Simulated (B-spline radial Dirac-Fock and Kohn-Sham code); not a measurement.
## Compton profile of Rn³¹⁺

System: radon as Rn³¹⁺, [Kr] 4d10 4f9.

The run's input, task.json:

```json
{"items": [{
  "Z": 86,
  "q": 31,
  "cfg": [[1, 0, 2], [2, 0, 2], [2, 1, 6], [3, 0, 2], [3, 1, 6], [3, 2, 10], [4, 0, 2], [4, 1, 6], [4, 2, 10], [4, 3, 9]],
  "A": 222,
  "rrms": 5.6915,
  "do": ["scatter"],
  "s": [0.0, 0.05, 0.1, 0.15, 0.2, 0.25, 0.3, 0.35, 0.4, 0.45, 0.5, 0.6, 0.7, 0.8, 0.9, 1.0, 1.1, 1.2, 1.4, 1.6, 1.8, 2.0, 2.5, 3.0, 3.5, 4.0, 5.0, 6.0],
  "pz": [0, 0.1, 0.2, 0.3, 0.4, 0.5, 0.6, 0.8, 1.0, 1.2, 1.4, 1.6, 1.8, 2.0, 2.5, 3.0, 4.0, 5.0, 7.0, 10.0, 15.0, 20.0, 30.0, 40.0, 60.0, 100.0],
  "hv_scatter": [8047.8, 10000, 20000, 30000, 50000, 100000, 200000, 500000]
}]}
```

Launch: `python xray_run.py task.json out`

Level of theory: the impulse approximation on relativistic Hartree-Fock (Dirac-Fock) wave functions, averaged over the configuration; an atomic code on a B-spline grid. pz is in atomic units of momentum; subshell profiles are per electron, for a selection of subshells; open shells are spread over both j values by their weights.

| pz | J total | J 4p1/2 | J 4d3/2 | J 4d5/2 | J 4f7/2 |
| --- | --- | --- | --- | --- | --- |
| 0 | 2.607 | 0.0780 | 0.0618 | 0.0631 | 0.0487 |
| 0.5 | 2.601 | 0.0780 | 0.0618 | 0.0631 | 0.0487 |
| 0.6 | 2.598 | 0.0780 | 0.0618 | 0.0631 | 0.0487 |
| 0.8 | 2.592 | 0.0779 | 0.0618 | 0.0631 | 0.0487 |
| 1 | 2.583 | 0.0778 | 0.0618 | 0.0631 | 0.0487 |
| 1.2 | 2.573 | 0.0777 | 0.0618 | 0.0631 | 0.0487 |
| 1.4 | 2.560 | 0.0775 | 0.0618 | 0.0631 | 0.0487 |
| 1.6 | 2.545 | 0.0771 | 0.0618 | 0.0631 | 0.0487 |
| 1.8 | 2.528 | 0.0767 | 0.0617 | 0.0631 | 0.0487 |
| 2 | 2.509 | 0.0760 | 0.0617 | 0.0630 | 0.0487 |
| 2.5 | 2.452 | 0.0736 | 0.0614 | 0.0627 | 0.0486 |
| 3 | 2.381 | 0.0699 | 0.0607 | 0.0620 | 0.0486 |
| 4 | 2.196 | 0.0587 | 0.0577 | 0.0585 | 0.0480 |
| 5 | 1.966 | 0.0444 | 0.0515 | 0.0518 | 0.0464 |
| 7 | 1.466 | 0.0191 | 0.0325 | 0.0317 | 0.0386 |
| 10 | 0.9035 | 0.00622 | 0.00989 | 0.00913 | 0.0219 |
| 15 | 0.4679 | 0.00493 | 0.00264 | 0.00273 | 0.00574 |
| 20 | 0.2704 | 0.00188 | 0.00239 | 0.00241 | 0.00136 |
| 30 | 0.1078 | 0.000339 | 0.000808 | 0.000737 | 9.10e-05 |
| 40 | 0.05109 | 0.000306 | 0.000198 | 0.000167 | 8.85e-06 |
| 60 | 0.01658 | 0.000113 | 1.50e-05 | 1.11e-05 | < 1e-6 |
| 100 | 0.003731 | 1.24e-05 | < 1e-6 | < 1e-6 | < 1e-6 |

J(0) = 2.607. The 4d5/2 subshell gives the largest part, 15 %.

Mean momentum ⟨p⟩ by subshell (a.u.): 1s1/2 98.3, 2s1/2 35.0, 2p1/2 45.7, 2p3/2 38.2, 3s1/2 17.6, 3p1/2 20.9, 3p3/2 18.7, 3d3/2 22.5, 3d5/2 21.8, 4s1/2 9.62, 4p1/2 10.8, 4p3/2 9.98, 4d3/2 11.2, 4d5/2 11.0, 4f5/2 12.1, 4f7/2 11.9.

Values without a named source are computed, but for edge energies of neutral atoms, which are taken from tables.
